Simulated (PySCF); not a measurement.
This PySCF input asks for the NMR shieldings of `C#[C][GeH2][PH2]`, C₂H₅GeP; the geometry comes from GFN2-xTB.

```python
import basis_set_exchange as bse
import numpy as np
from pyscf import gto, dft
from pyscf.prop import nmr

atoms = """
C    -1.758616   -0.697433   -1.414542
C    -1.002966   -0.608638   -0.482683
Ge    0.252068   -0.377648    0.931717
P     1.777629    1.291123    0.525542
H    -2.432764   -0.795272   -2.217974
H    -0.553809   -0.107940    2.175855
H     0.922625   -1.712821    1.126831
H     2.016509    0.842283   -0.767188
H     0.792885    2.172339    0.097262
"""
names = dict.fromkeys(["C", "Ge", "P", "H"], "pcSseg-1")
basis = {el: gto.basis.parse(bse.get_basis(n, elements=[el], fmt="nwchem")) for el, n in names.items()}
mol = gto.M(atom=atoms, basis=basis, charge=0, verbose=0)
mf = dft.RKS(mol, xc="PBE0")
mf.grids.level = 2
mf.grids.alignment = dft.numint.BLKSIZE   # the property module wants whole blocks of grid points
mf.conv_tol = 1e-9
mf.kernel()

calc = nmr.RKS(mf)   # GIAO
C = mf.mo_coeff
Co = C[:, mf.mo_occ > 0]
resp = mf.gen_response(singlet=True, hermi=2)
def vind(x):   # induced exchange potential for any number of trial vectors
    d = np.einsum("pi,xij,qj->xpq", C, 2 * x.reshape(-1, C.shape[1], Co.shape[1]), Co, optimize=True)
    return np.einsum("xpq,pi,qj->xij", resp(d - d.transpose(0, 2, 1)), C, Co, optimize=True).ravel()
mo1, _ = nmr.rhf.solve_mo1(calc, with_cphf=vind)
sigma = calc.kernel(mo1)
for i, s in enumerate(sigma):   # ppm
    w = np.linalg.eigvalsh((s + s.T) / 2)
    print("%2d %-2s iso %8.1f  s11 %8.1f  s22 %8.1f  s33 %8.1f" % (i, mol.atom_pure_symbol(i), w.mean(), *w))
```

Question: What does it print?

Answer: 
```
 0 C  iso     82.4  s11     -1.6  s22      1.2  s33    247.6
 1 C  iso     98.1  s11     -4.9  s22      5.5  s33    293.7
 2 Ge iso   1544.0  s11   1440.0  s22   1572.9  s33   1619.2
 3 P  iso    608.3  s11    569.9  s22    607.2  s33    647.6
 4 H  iso     29.8  s11     24.6  s22     24.6  s33     40.2
 5 H  iso     27.3  s11     20.4  s22     22.5  s33     39.2
 6 H  iso     27.3  s11     20.4  s22     22.5  s33     39.1
 7 H  iso     30.2  s11     24.8  s22     27.6  s33     38.2
 8 H  iso     30.2  s11     24.8  s22     27.6  s33     38.2
```

These numbers come from an equivalent density-fitted implementation of the same equations, which agrees with the script to about 0.01 ppm for H and up to a few tenths of a ppm for heavy atoms, so last digits may differ.

Relativistic effects, spin–orbit coupling among them, are left out; they matter for Ge and for the light atoms bonded to it.

Size and cost of the density-fitted run: 124 basis functions, 10 s wall time on 1 thread of an Arm Neoverse V1, shared host; peak memory 0.64 GiB.
